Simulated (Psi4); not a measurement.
C4H12Al2Cl2, singlet, geometry from GFN2-xTB (such geometries of metal compounds can be far from the true shape); WB97X/STO-3G in Psi4 1.11.

Input for Psi4:
```
memory 2 GB

molecule mol {
0 1
Al    1.598550   -0.030573    0.004640
Al   -1.613369    0.001555    0.004729
Cl    0.007310    1.527782   -0.003867
C     2.389943   -0.031380    1.827676
H     3.011982   -0.915116    2.000758
H     1.655908   -0.009313    2.641937
H     3.048602    0.828156    1.986199
C     2.391369   -0.040965   -1.817664
H     3.037697   -0.909686   -1.976288
H     3.026068    0.833939   -1.989833
H     1.657377   -0.052052   -2.632178
Cl   -0.022529   -1.556797    0.011291
C    -2.405116    0.017061    1.827479
H    -3.052917   -0.848742    1.996461
H    -3.038505    0.894836    1.988878
H    -1.671458    0.014529    2.642337
C    -2.410442   -0.002960   -1.815679
H    -3.061301   -0.869066   -1.970917
H    -1.680285   -0.017792   -2.633478
H    -3.042230    0.874391   -1.985472
}

set {
  basis sto-3g
  reference rks
  scf_type pk
  puream true
  d_convergence 1e-8
  dft_radial_points 99
  dft_spherical_points 590
}

energy('wb97x')
print_variables()
```

What does Psi4 print? Leave out banner, timings and long lists.


```
   => Loading Basis Set <=

    Name: STO-3G
    Role: ORBITAL
    Keyword: BASIS

         ---------------------------------------------------------
                                   SCF
               by Justin Turney, Rob Parrish, Andy Simmonett
                          and Daniel G. A. Smith
                              RKS Reference
         ---------------------------------------------------------

  ==> Geometry <==

    Molecular point group: c1
    Full point group: C1

    Geometry (in Angstrom), charge = 0, multiplicity = 1:

       Center              X                  Y                   Z               Mass
    ------------   -----------------  -----------------  -----------------  -----------------
         AL           1.606446411896    -0.016041101289     0.000057899868    26.981538530000
         AL          -1.605472588104     0.016086898711     0.000146899868    26.981538530000
         CL           0.015206411896     1.542313898711    -0.008449100132    34.968852682000
         C            2.397839411896    -0.016848101289     1.823093899868    12.000000000000
         H            3.019878411896    -0.900584101289     1.996175899868     1.007825032230
         H            1.663804411896     0.005218898711     2.637354899868     1.007825032230
         H            3.056498411896     0.842687898711     1.981616899868     1.007825032230
         C            2.399265411896    -0.026433101289    -1.822246100132    12.000000000000
         H            3.045593411896    -0.895154101289    -1.980870100132     1.007825032230
         H            3.033964411896     0.848470898711    -1.994415100132     1.007825032230
         H            1.665273411896    -0.037520101289    -2.636760100132     1.007825032230
         CL          -0.014632588104    -1.542265101289     0.006708899868    34.968852682000
         C           -2.397219588104     0.031592898711     1.822896899868    12.000000000000
         H           -3.045020588104    -0.834210101289     1.991878899868     1.007825032230
         H           -3.030608588104     0.909367898711     1.984295899868     1.007825032230
         H           -1.663561588104     0.029060898711     2.637754899868     1.007825032230
         C           -2.402545588104     0.011571898711    -1.820261100132    12.000000000000
         H           -3.053404588104    -0.854534101289    -1.975499100132     1.007825032230
         H           -1.672388588104    -0.003260101289    -2.638060100132     1.007825032230
         H           -3.034333588104     0.888922898711    -1.990054100132     1.007825032230

  Running in c1 symmetry.

  Rotational constants: A =      0.04303  B =      0.02502  C =      0.02340 [cm^-1]
  Rotational constants: A =   1290.06273  B =    750.12611  C =    701.46564 [MHz]
  Nuclear repulsion =  732.491302732869372

  Charge       = 0
  Multiplicity = 1
  Electrons    = 96
  Nalpha       = 48
  Nbeta        = 48

  ==> Algorithm <==

  SCF Algorithm Type is PK.
  DIIS enabled.
  MOM disabled.
  Fractional occupation disabled.
  Guess Type is SAD.
  Energy threshold   = 1.00e-06
  Density threshold  = 1.00e-08
  Integral threshold = 1.00e-12

  ==> Primary Basis <==

  Basis Set: STO-3G
    Blend: STO-3G
    Number of shells: 44
    Number of basis functions: 68
    Number of Cartesian functions: 68
    Spherical Harmonics?: true
    Max angular momentum: 1

  ==> DFT Potential <==

   => LibXC <=

    Version 7.1.2
    S. Lehtola, C. Steigemann, M. J. T. Oliveira, and M. A. L. Marques,  SoftwareX 7, 1–5 (2018) (10.1016/j.softx.2017.11.002)

   => Composite Functional: WB97X <=

    wB97X Hyb-GGA Exchange-Correlation Functional

    J.-D. Chai and M. Head-Gordon,  J. Chem. Phys. 128, 084106 (2008) (10.1063/1.2834918)

    Deriv               =              1
    GGA                 =           TRUE
    Meta                =          FALSE

    Exchange Hybrid     =           TRUE
    MP2 Hybrid          =          FALSE

   => Exchange-Correlation Functionals <=

    1.0000   wB97X range-separated functional

   => Exact (HF) Exchange <=

    0.8423            HF,LR [omega = 0.3000]
    0.1577               HF

   => LibXC Density Thresholds  <==

    XC_HYB_GGA_XC_WB97X:  1.00E-14

   => Molecular Quadrature <=

    Radial Scheme          =       TREUTLER
    Pruning Scheme         =           NONE
    Nuclear Scheme         =       TREUTLER

    Blocking Scheme        =         OCTREE
    BS radius alpha        =              1
    Pruning alpha          =              1
    Radial Points          =             99
    Spherical Points       =            590
    Total Points           =        1071005
    Total Blocks           =           7255
    Max Points             =            256
    Max Functions          =             62
    Weights Tolerance      =       1.00E-15

  ==> Integral Setup <==

  Using in-core PK algorithm.
   Calculation information:
      Number of atoms:                  20
      Number of AO shells:              44
      Number of primitives:            132
      Number of atomic orbitals:        68
      Number of basis functions:        68

      Integral cutoff                 1.00e-12
      Number of threads:                 1

  Performing in-core PK
  Using 8259093 doubles for integral storage.
  We computed 360127 shell quartets total.
  Whereas there are 490545 unique shell quartets.

  Computing range-separated integrals for PK
  We computed 360127 wK shell quartets total.
  Whereas there are 490545 wK unique shell quartets.

  ==> DiskJK: Disk-Based J/K Matrices <==

    J tasked:                  Yes
    K tasked:                  Yes
    wK tasked:                 Yes
    Omega:               3.000E-01
    Schwarz Cutoff:          1E-12

  Minimum eigenvalue in the overlap matrix is 2.3281496239E-01.
  Reciprocal condition number of the overlap matrix is 1.0223486230E-01.
    Using symmetric orthogonalization.

  ==> Pre-Iterations <==

  SCF Guess: Superposition of Atomic Densities via on-the-fly atomic UHF (no occupation information).

   -------------------------
    Irrep   Nso     Nmo
   -------------------------
     A         68      68
   -------------------------
    Total      68      68
   -------------------------

  ==> Iterations <==

                        Total Energy        Delta E     RMS |[F,P]|

   @RKS iter SAD: -1541.66888259746065   -1.54167e+03   0.00000e+00
   @RKS iter   1: -1547.37542095447543   -5.70654e+00   5.18100e-03 DIIS/ADIIS
   @RKS iter   2: -1547.46150249811603   -8.60815e-02   2.16194e-03 DIIS/ADIIS
   @RKS iter   3: -1547.47262115228250   -1.11187e-02   2.58158e-04 DIIS/ADIIS
   @RKS iter   4: -1547.47287670084074   -2.55549e-04   7.75014e-05 DIIS
   @RKS iter   5: -1547.47289840509620   -2.17043e-05   5.59337e-06 DIIS
   @RKS iter   6: -1547.47289862795924   -2.22863e-07   5.12157e-07 DIIS
   @RKS iter   7: -1547.47289862983348   -1.87424e-09   4.99305e-08 DIIS
   @RKS iter   8: -1547.47289862985281   -1.93268e-11   6.60443e-09 DIIS
  Energy and wave function converged.

  ==> Post-Iterations <==

   Electrons on quadrature grid:
      Ntotal   =   95.9999913154 ; deviation = -8.685e-06

    Orbital Energies [Eh]
    ---------------------

    Doubly Occupied:

       1A   -100.393097     2A   -100.393079     3A    -55.514012
       4A    -55.513927     5A    -10.016931     6A    -10.016871
       7A    -10.016836     8A    -10.016756     9A     -9.319693
      10A     -9.319062    11A     -7.093607    12A     -7.093544
      13A     -7.091154    14A     -7.090791    15A     -7.084647
      16A     -7.084529    17A     -4.132860    18A     -4.132522
      19A     -2.623160    20A     -2.623028    21A     -2.622674
      22A     -2.621638    23A     -2.614179    24A     -2.613783
      25A     -0.928999    26A     -0.886780    27A     -0.762745
      28A     -0.759210    29A     -0.754485    30A     -0.753364
      31A     -0.523940    32A     -0.494610    33A     -0.471082
      34A     -0.455632    35A     -0.455139    36A     -0.452405
      37A     -0.452114    38A     -0.447882    39A     -0.446746
      40A     -0.446286    41A     -0.426603    42A     -0.408852
      43A     -0.381712    44A     -0.380410    45A     -0.376023
      46A     -0.343101    47A     -0.324464    48A     -0.305132

    Virtual:

      49A      0.290555    50A      0.300532    51A      0.301023
      52A      0.354384    53A      0.376584    54A      0.390468
      55A      0.548729    56A      0.549272    57A      0.580951
      58A      0.581206    59A      0.599046    60A      0.601541
      61A      0.604646    62A      0.607236    63A      0.613641
      64A      0.615870    65A      0.631505    66A      0.638951
      67A      0.642313    68A      0.642902

    Final Occupation by Irrep:
              A
    DOCC [    48 ]
    NA   [    48 ]
    NB   [    48 ]

  @RKS Final Energy: -1547.47289862985281

   => Energetics <=

    Nuclear Repulsion Energy =            732.4913027328693715
    One-Electron Energy =               -3600.9291616102104854
    Two-Electron Energy =                1409.8646653161447375
    DFT Exchange-Correlation Energy =     -88.8997050686563313
    Empirical Dispersion Energy =           0.0000000000000000
    VV10 Nonlocal Energy =                  0.0000000000000000
    Total Energy =                      -1547.4728986298528071

Computation Completed

Properties will be evaluated at   0.000000,   0.000000,   0.000000 [a0]

Properties computed using the SCF density matrix

 Multipole Moments:

 ------------------------------------------------------------------------------------
     Multipole            Electronic (a.u.)      Nuclear  (a.u.)        Total (a.u.)
 ------------------------------------------------------------------------------------

 L = 1.  Multiply by 2.5417464519 to convert [e a0] to [Debye]
 Dipole X            :          0.0178120           -0.0148390            0.0029731
 Dipole Y            :          0.0013738           -0.0015245           -0.0001506
 Dipole Z            :         -0.0140460            0.0139828           -0.0000632
 Magnitude           :                                                    0.0029775

 ------------------------------------------------------------------------------------

  Variable Map:
  ----------------------------------------------------------------------------
  "CURRENT ENERGY"              =>   -1547.472898629853
  "CURRENT REFERENCE ENERGY"    =>   -1547.472898629853
  "DD SOLVATION ENERGY"         =>       0.000000000000
  "DFT FUNCTIONAL TOTAL ENERGY" =>   -1547.472898629853
  "DFT TOTAL ENERGY"            =>   -1547.472898629853
  "DFT VV10 ENERGY"             =>       0.000000000000
  "DFT XC ENERGY"               =>     -88.899705068656
  "GRID ELECTRONS ALPHA"        =>      47.999995657684
  "GRID ELECTRONS BETA"         =>      47.999995657684
  "GRID ELECTRONS TOTAL"        =>      95.999991315368
  "NUCLEAR REPULSION ENERGY"    =>     732.491302732869
  "ONE-ELECTRON ENERGY"         =>   -3600.929161610210
  "PCM POLARIZATION ENERGY"     =>       0.000000000000
  "PE ENERGY"                   =>       0.000000000000
  "SCF ITERATION ENERGY"        =>   -1547.472898629853
  "SCF ITERATIONS"              =>       8.000000000000
  "SCF TOTAL ENERGY"            =>   -1547.472898629853
  "TWO-ELECTRON ENERGY"         =>    1409.864665316145
  "XC GRID RADIAL POINTS"       =>      99.000000000000
  "XC GRID SPHERICAL POINTS"    =>     590.000000000000
  "XC GRID TOTAL POINTS"        => 1071005.000000000000

  Array Variable Map:
  ----------------------------------------------------------------------------
  "CURRENT DIPOLE"              =>       0.002973054547 ... -0.000063202940 1 by 3
  "SCF DIPOLE"                  =>       0.002973054547 ... -0.000063202940 1 by 3
  "SCF TOTAL ENERGIES"          =>   -1541.668882597461 ... -1547.472898629853 1 by 9
```
